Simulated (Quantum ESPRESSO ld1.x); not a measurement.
The numbers below are computed, except where a source is named.
Q: The aim is the radon ion Rn+ in [Hg] 6p5. This ld1.x (Quantum ESPRESSO 7.5) run was made with `OMP_NUM_THREADS=1 ld1.x < ld1.in > ld1.out`. Can the result be used? Name any fault.

```
 &input
    zed=86.0,
    iswitch=1,
    rel=1,
    dft='GGA',
    config='[Hg] 6p5',
    prefix='ld1',
    max_out_wfc=37,
    file_charge='ld1.rho',
 /
```

Output (excerpt):

```
     Program LD1 v.7.5 starts

 %%%%%%%%%%%%%%%%%%%%%%%%%%%%%%%%%%%%%%%%%%%%%%%%%%%%%%%%%%%%%%%%%%%%%%%%%%%%%%
     Error in routine set_dft_from_name (1):
     GGA: unrecognized dft
 %%%%%%%%%%%%%%%%%%%%%%%%%%%%%%%%%%%%%%%%%%%%%%%%%%%%%%%%%%%%%%%%%%%%%%%%%%%%%%

     stopping ...
```

A: No (refused). The line at issue: dft='GGA'. The program stops in set_dft_from_name with "GGA: unrecognized dft": the name is not a functional that the program knows. The sound input gives -23556.168 hartree.
